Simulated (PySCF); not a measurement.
# Cu(IMe)I: computed shieldings and shifts

Cu(IMe)I, C5H8CuIN2, point group C1.

Bonds: Cu1-C2, Cu1-I17, C2-N3, C2-N7, N3-C4, N3-C5, C5-C6, C6-N7, N7-C8. C4 carries H9, H10, H11; C5 carries H12; C6 carries H13; C8 carries H14, H15, H16.

GIAO calculations in PySCF 2.14.0 with density-fitted response routines on the PBE0-D3(BJ)/def2-SVP structure: isolated species, scalar relativity only through the core potential, equivalent atoms averaged; basis pcSseg-1 (pcSseg-2 on Cu, def2-TZVP on I).

Question: Give the isotropic shieldings (ppm) with B3LYP, PBE, PBE0.

Answer: 
| atoms | environment | B3LYP | PBE | PBE0 |
| --- | --- | --- | --- | --- |
| Cu1 | Cu bonded to C, I | 1083 | 898 | 1127 |
| N3/N7 | nitrogen bonded to 3 C | 51.5 | 56.2 | 57.9 |
| C2 | carbon bonded to Cu, 2 N | -8.3 | 5.3 | -1.3 |
| C5/C6 | carbon bonded to C, N, H | 53.2 | 57.7 | 58.7 |
| C4/C8 | carbon bonded to N, 3 H | 140.1 | 140.7 | 145.4 |
| H12/H13 | hydrogen on a carbon bonded to C, N | 24.58 | 24.51 | 24.37 |
| H9/H10/H11/H14/H15/H16 | hydrogen on a carbon bonded to N | 27.47 | 27.28 | 27.34 |
| HOMO–LUMO gap (eV) | – | 4.84 | 3.30 | 5.29 |

Question: And the chemical shifts, against references computed in the same way?

Answer: 
```csv
atoms,"nucleus, reference",B3LYP,PBE,PBE0
N3/N7,"15N, NH3",212.1,208.8,207.8
C2,"13C, TMS",187.6,174.7,185.7
C5/C6,"13C, TMS",126.0,122.3,125.7
C4/C8,"13C, TMS",39.2,39.3,39.0
H12/H13,"1H, TMS",6.80,6.69,6.90
H9/H10/H11/H14/H15/H16,"1H, TMS",3.91,3.92,3.92
```

Question: Which part of the shielding of Cu1 depends on the functional?

Answer: Diamagnetic: B3LYP 2407, PBE 2406, PBE0 2407 ppm; paramagnetic: B3LYP -1324, PBE -1508, PBE0 -1280 ppm. The diamagnetic part, set mainly by inner electrons, hardly moves; the paramagnetic part goes with low-lying magnetically allowed excitations and carries the spread.

I is described by an effective core potential, so it has no shielding of its own here; spin–orbit effects on the atoms bonded to it, which can be large, are absent, and the values of these neighbours are rough. Experimental scales use liquid or dissolved standards, which lie at an offset from isolated NH3 (liquid NH3: subtract about 20 ppm). Unscaled 15N shifts of sp2 nitrogen come out 20 to 40 ppm too high even then.

Time and hardware: 3 timed runs behind this (inputs of 17 atoms) took 84 s to 2.1 min of wall time each, on one thread of Arm Neoverse V2. The hosts were shared with other jobs.
